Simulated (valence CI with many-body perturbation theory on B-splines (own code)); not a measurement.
**Which ion has this spectrum?**

A relativistic CI+MBPT calculation for an atom or ion with 82 electrons gives these levels (cm⁻¹):

```csv
J,Parity,E,g
4,even,0.0,0.76
2,even,20491,0.86
5,even,54175,0.94
4,odd,61169,0.68
0,even,63869,
4,even,67043,0.96
1,even,70349,0.24
6,even,73278,0.98
5,odd,73766,0.95
3,even,77241,0.97
7,even,77939,0.99
2,even,78081,0.77
3,even,80291,1.05
8,even,81023,1.00
```

The energies are calculated, and their last digits are not significant.

**Question.** Which is it?
A. Rg29+
B. Mt27+
C. Ds28+
D. Cn30+

**Answer.** D. Cn30+, ground level (5f5/2^4) J=4.

The run behind this needed 4.1 min of wall time on one thread of Intel Xeon at 2.3 GHz. The host was shared, so the time is rough.
